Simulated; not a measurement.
Results of a calculation; reference values are marked as such.
Nb2+, configuration [Ar] 3d10 4s1.75 4p6 4d3 5p0.25 (fractional occupations, a model configuration). Level of theory: scalar-relativistic Kohn-Sham, LDA (Slater exchange, Perdew-Wang correlation), spin-unpolarised, spherical densities, finite nucleus; Fermi nuclear charge, rms radius 4.324 fm (a radial shooting solver on a logarithmic mesh with Libxc functionals).

Local quantities along the radius. ELF = 1/(1 + alpha^2) is the electron localisation function; alpha = (tau - tau_W)/tau_unif compares the Pauli kinetic energy density with that of the uniform gas. tau is taken from the large components.

r (bohr),ELF,alpha
0.003391,0.999,0.02407
0.004522,0.999,0.02697
0.006032,0.999,0.03178
0.008109,0.998,0.04021
0.01082,0.997,0.05492
0.01443,0.993,0.08326
0.01924,0.980,0.1437
0.02587,0.921,0.2932
0.0345,0.701,0.6524
0.04602,0.377,1.286
0.06138,0.329,1.429
0.08252,0.582,0.8482
0.1101,0.766,0.5526
0.1468,0.680,0.6866
0.1958,0.329,1.427
0.2632,0.393,1.243
0.3511,0.726,0.6146
0.4683,0.753,0.5729
0.6245,0.381,1.274
0.8397,0.235,1.802
1.12,0.704,0.6479
1.494,0.698,0.6572
1.992,0.337,1.401
2.679,0.075,3.503
3.573,0.025,6.282
4.765,0.011,9.706
6.355,0.002,20.19
8.544,0.000,95.41

On this mesh the ELF has minima near r = 0.053, 0.23, 0.73 bohr, which separate the shells, and maxima near 0.0014 (1.00), 0.11 (0.77), 0.41 (0.78), 1.3 (0.76).

Time and hardware: the calculation behind this took 0.13 s (wall time) on one thread of Arm Neoverse N1. The host was shared with other jobs.
